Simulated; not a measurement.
Input (CCSD(T)/aug-cc-pVDZ):

Input:
```yaml
crystal:
  periodic: [false, false, false]
  atoms:
    - {symbol: O, position_ang: [-3.31018906, 1.31286064, -0.13628535]}
    - {symbol: C, position_ang: [-2.53825011, 0.15458153, 0.16368699]}
    - {symbol: C, position_ang: [-1.07530659, 0.49781424, -0.06292508]}
    - {symbol: C, position_ang: [-0.16511998, -0.67778108, 0.25196179]}
    - {symbol: Se, position_ang: [1.74891879, -0.32378263, -0.08881473]}
    - {symbol: H, position_ang: [-4.24126790, 1.11169628, 0.00078095]}
    - {symbol: H, position_ang: [-2.69285740, -0.15691365, 1.20504849]}
    - {symbol: H, position_ang: [-2.82820549, -0.68478334, -0.48195712]}
    - {symbol: H, position_ang: [-0.81663863, 1.35321872, 0.56548044]}
    - {symbol: H, position_ang: [-0.93829624, 0.81245859, -1.09891743]}
    - {symbol: H, position_ang: [-0.38532228, -1.53437996, -0.38659491]}
    - {symbol: H, position_ang: [-0.26233630, -1.00231644, 1.28669067]}
    - {symbol: H, position_ang: [1.85525800, 0.75905626, 0.90311017]}
basis:
  gaussian:
    orbitals: aug-cc-pVDZ
magnetization: {spin_polarized: true, initial_magnetization: 2}
correlation: {method: ccsd_t, electrons: outside_noble_gas}
```

End of the output:

```
2012 factors; integrals over basis functions are off by at most 9.6e-4 eV
1.51 GiB of device memory are held for the factors and their scratch space
mean field: 1.47 GiB planned
mean field evaluation 1: about -70546.1493 eV, gradient 3.4e1 eV
mean field evaluation 2: about -70546.1501 eV, gradient 3.4e1 eV
mean field evaluation 4: about -70553.2645 eV, gradient 3.8e0 eV
mean field evaluation 8: about -70553.5599 eV, gradient 3.3e-1 eV
mean field evaluation 16: about -70553.6070 eV, gradient 8.1e-6 eV
mean field evaluation 32: about -70553.6018 eV, gradient 9.8e-2 eV
mean field evaluation 64: about -70552.7154 eV, gradient 1.7e0 eV
mean field evaluation 96: about -70552.9742 eV, gradient 3.4e-1 eV
mean field evaluation 128: about -70552.9588 eV, gradient 8.7e-3 eV
mean field evaluation 160: about -70552.0842 eV, gradient 7.0e-1 eV
mean field evaluation 192: about -70551.5620 eV, gradient 4.2e-1 eV
mean field evaluation 224: about -70551.3239 eV, gradient 3.2e0 eV
mean field evaluation 256: about -70553.3171 eV, gradient 8.5e-1 eV
mean field evaluation 288: about -70550.8546 eV, gradient 6.9e0 eV
mean field evaluation 320: about -70552.9607 eV, gradient 4.1e0 eV
mean field evaluation 352: about -70552.1124 eV, gradient 9.8e-3 eV
mean field -70553.60695379 eV, -2592.7972325992 hartree, gradient 8.7e-6 eV, S^2 2.019452; 11 other end points of the search recorded, 0 dependent functions left out
determinant -70553.60695379 eV, -2592.7972325992 hartree, with singles and doubles -70576.13870564 eV, -2593.6252592072 hartree
determinant -70552.95878354 eV, -2592.7734127822 hartree, with singles and doubles -70575.51218636 eV, -2593.6022350485 hartree
determinant -70552.11320182 eV, -2592.7423382270 hartree, with singles and doubles -70573.98836153 eV, -2593.5462355187 hartree
determinant -70551.60539538 eV, -2592.7236766843 hartree, with singles and doubles -70574.05833382 eV, -2593.5488069530 hartree
determinant -70550.49180102 eV, -2592.6827528464 hartree, with singles and doubles -70572.37553609 eV, -2593.4869652772 hartree
18 core orbitals not correlated
reference -70553.60695379 eV, -2592.7972325992 hartree; 17, 15 occupied and 165, 167 virtual orbitals, 2012 factors
second order -20.87469406 eV of doubles, -0.00000000 eV of singles
coupled cluster: 9.42 GiB planned
cycle   1  -22.46581922 eV  change   -7.6e-1 eV  update   3.5e-2
cycle   2  -22.50564198 eV  change   -4.0e-2 eV  update   1.2e-2
cycle   3  -22.50863470 eV  change   -3.0e-3 eV  update   8.5e-3
cycle   4  -22.51129063 eV  change   -2.7e-3 eV  update   5.9e-3
cycle   5  -22.51242181 eV  change   -1.1e-3 eV  update   4.2e-3
cycle   6  -22.51344291 eV  change   -1.0e-3 eV  update   3.1e-3
cycle   7  -22.51438648 eV  change   -9.4e-4 eV  update   2.4e-3
cycle   8  -22.51529713 eV  change   -9.1e-4 eV  update   1.8e-3
cycle   9  -22.51568533 eV  change   -3.9e-4 eV  update   1.0e-3
cycle  10  -22.51574933 eV  change   -6.4e-5 eV  update   4.9e-4
cycle  11  -22.51592735 eV  change   -1.8e-4 eV  update   2.3e-4
cycle  12  -22.51597790 eV  change   -5.1e-5 eV  update   1.0e-4
cycle  13  -22.51600038 eV  change   -2.2e-5 eV  update   5.3e-5
cycle  14  -22.51599911 eV  change    1.3e-6 eV  update   2.7e-5
perturbative correction -0.77342429 eV, -0.0284228182 hartree
Total energy: -70576.89637718 eV, -2593.6531031228 hartree
```

This state (charge 0, triplet) is run at the relaxed geometry of the species with charge 0 and multiplicity 1, and is a spin state other than that species' own.
